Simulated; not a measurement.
Reactions of CH4F2SSn (`F[CH](F)[SnH2][SH]`).

Computed with an electronic-structure code on PBE0-D4/def2-TZVP structures; ΔE is electronic, products minus reactants. CCSD(T)/CBS is the MP2 limit (def2-TZVPP, def2-QZVPP) plus CCSD(T) − MP2 in def2-TZVPP, frozen cores. This one scheme is used for every species, atoms too. No spin–orbit coupling; open shells (•) take unrestricted orbitals. Spin–orbit coupling would lower the free atoms: a little for C, F, S; strongly for Sn. def2 core potentials past Kr. Bonds to I, Se, Sn are less sure, by a few kJ/mol each and by 10 to 20 or more in all where they break to atoms, as the def2 sets lack core-valence functions. Scalar relativity is left out up to krypton. Each species was taken in one conformer, which may not be the lowest.

Question: Order these by ΔE at CCSD(T)/CBS, lowest first. (Estimate.)
A. `F[CH](F)[SnH2][SH]` + H–F → `[F][SnH2][SH]` + `FCF`
B. `F[CH](F)[SnH2][SH]` + PH₃ → `[PH2][SnH2][SH]` + `FCF`
C. `F[CH](F)[SnH2][SH]` → C• + 2 F• + 4 H• + S• + Sn•
D. `F[CH](F)[SnH2][SH]` + `FCI` → `F[CH2][SnH2][SH]` + `FC(F)I`
E. `F[CH](F)[SnH2][SH]` + `C[SiH2]OP` → `[PH2][SnH2][SH]` + `C[SiH2]OC(F)F`
F. `F[CH](F)[SnH2][SH]` + `FC(F)C(F)F` → `FC(F)C(F)(F)C(F)F` + `[SH][SnH3]`
G. `F[CH](F)[SnH2][SH]` + H₂Se → `[SH][SnH2][SeH]` + `FCF`
H. `F[CH](F)[SnH2][SH]` → `[CH]F` + `[F][SnH2][SH]`

Answer: G (-31.4 kcal/mol), A (-25.0 kcal/mol), B (-20.9 kcal/mol), E (-18.8 kcal/mol), F (-3.1 kcal/mol), D (-1.1 kcal/mol), H (+57.3 kcal/mol), C (+660.7 kcal/mol).

Largest T1 diagnostic: 0.018, for `[CH]F`.

Wall times of runs on species here (2 to 12 atoms): PBE0-D4/def2-TZVPP single point (17 runs), 0.15 to 8 s each on 2 to 4 threads, plus one NVIDIA H100 GPU for one of the runs; CCSD(T)/def2-TZVPP single point (17 runs), 0.25 s to 7.2 min each on 2 to 4 threads, plus one NVIDIA H100 GPU for 2 of the runs. They ran on various AMD EPYC and Arm Neoverse processors (where recorded). Some hosts and some GPUs were shared with other jobs. The program was a development build.
